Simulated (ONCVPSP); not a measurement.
# Pseudopotential generation for U (Z = 92): ONCV, PBE, scalar-relativistic.

ONCVPSP 4.0.1 input, shortened (lines: element, Z, core and valence counts, functional; n l f; lmax; l rc ep ncon nbas qcut; lloc lpopt rc5 dvloc0; l nproj debl; icmod fcfact rcfact), PBE, scalar-relativistic:

```
  U 92.00   13    4        4      upf
    1    0    2.00
    2    0    2.00
    2    1    6.00
    3    0    2.00
    3    1    6.00
    3    2   10.00
    4    0    2.00
    4    1    6.00
    4    2   10.00
    4    3   14.00
    5    0    2.00
    5    1    6.00
    5    2   10.00
    5    3    4.00
    6    0    2.00
    6    1    6.00
    7    0    2.00
    3
    0    2.80    0.00    4    7    3.30
    1    2.75    0.00    5    9    4.30
    2    4.00    0.02    3    7    3.50
    3    2.00    0.00    4    8    9.20
    4    5    1.50    3.00
    0    2    3.20
    1    1    2.40
    2    1    3.20
    3    1    0.50
    0    0.00    0.00
```

In the d channel the program set the typed energies aside and used -0.059 Ha.

**Question.** Estimate the cutoffs (Ha) at which the residual kinetic energy of the hardest occupied pseudo-wave falls to 1 and 0.1 mHa per electron.

**Answer.** 31 Ha and 35 Ha.

**Question.** Does the potential have ghost states?

**Answer.** No bound ghost flagged; GHOST(+) flagged for s at 17.0 eV.

**Question.** Which valence shell sets the plane-wave cutoff?

**Answer.** 5f: 31 Ha for 1 mHa per electron, against 5 Ha for 6p.

4 of 4 tests not solved or not reliable.

Run time: the ONCVPSP run behind this took 3 s (wall time) on one thread (processor not recorded).
